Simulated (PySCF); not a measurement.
Ionisation energy of Pa⁷⁴⁺ by level of theory

Pa⁷⁴⁺ [Ne] 3s2 3p5 (2P) → Pa⁷⁵⁺ [Ne] 3s2 3p4 (3P), as a difference of total energies. All numbers are calculated (PySCF 2.14, the spin-free X2C one-electron Hamiltonian (Gaussian nucleus), in an even-tempered Gaussian basis (17 s from 25 bohr⁻², ratio 2.5; 13 p from 32 bohr⁻², ratio 2.5; 4 d from 130 bohr⁻², ratio 2.7; 4 f from 190 bohr⁻², ratio 2.7)). Correlated levels: outer shells: 1s2 frozen; virtual orbitals above 40 to 60 times the deepest correlated orbital energy dropped. The calculations carry no spin-orbit coupling.

```csv
method,ionisation energy (eV)
UHF,9908.6
LDA,9909.8
PBE,9911.5
PBE0,9911.3
r2SCAN,9912.3
TPSS,9911.8
revPBE,9911.4
MP2 (outer shells),9909.9
SCS-MP2 (outer shells),9909.9
```

Spin-orbit coupling is strong in these open shells (close to jj coupling). The scalar numbers leave it out and a first-order estimate fails, so it can dominate the gap to the real levels.

Breit and QED terms and the two-electron picture change are absent.

For comparison: 9620 ± 90 eV (theoretical estimate listed by NIST; NIST Atomic Spectra Database, ionization energies).
